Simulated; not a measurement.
`CCC[S][AlH2]` + `C=C(F)[SiH2]O` → `C=C(F)[SiH2][O][AlH2]` + `CCCS`  (ligand exchange at the Al–S bond)

Gas-phase electronic energies from the program, PBE0-D4/def2-TZVP geometries. CBS: MP2 limit from def2 TZ/QZ plus the TZ coupled-cluster correction, frozen cores. DFT in def2-TZVPP. B3LYP here is the variant with VWN-RPA as its local correlation; programs differ in this. One conformer a species, not always the lowest. Close contacts that the SMILES don't draw, and that count in the energies: Al···F 2.08 Å in `C=C(F)[SiH2][O][AlH2]`.

Is it downhill or uphill in electronic energy at CCSD(T)/CBS, and by how much? (Estimate.)

The program gave: Downhill: ΔE = -0.72 eV.

What do these levels give: r2SCAN-D4, B2PLYP, PBE0, B3LYP, HF/CBS(def2), CCSD/CBS(def2)? (An estimate is asked.)

Computed: r2SCAN-D4 -0.69, B2PLYP -0.70, PBE0 -0.56, B3LYP -0.66, HF/CBS(def2) -0.75, CCSD/CBS(def2) -0.73 eV.

Largest T1 diagnostic among the species: 0.013.

The D4 term adds −0.04 eV with B3LYP and −0.02 eV with PBE0; it sums over pairs of atoms, weighted by their polarisabilities, and B3LYP, whose exchange is more repulsive, gets the larger term. From PBE to PBE0 (25 % exact exchange), in def2-TZVPP and without D4, ΔE moves by −0.04 eV.

Wall-clock times of runs on species here (10 to 14 atoms): PBE0-D4/def2-TZVPP single point (4 runs), 2.4 to 4.9 s each; CCSD(T)/def2-TZVPP single point (4 runs), 72 s to 15 min each. They ran on 4 threads of Arm Neoverse V1 or Intel Xeon Platinum 8488C. The hosts were shared with other jobs. The program was a development build.
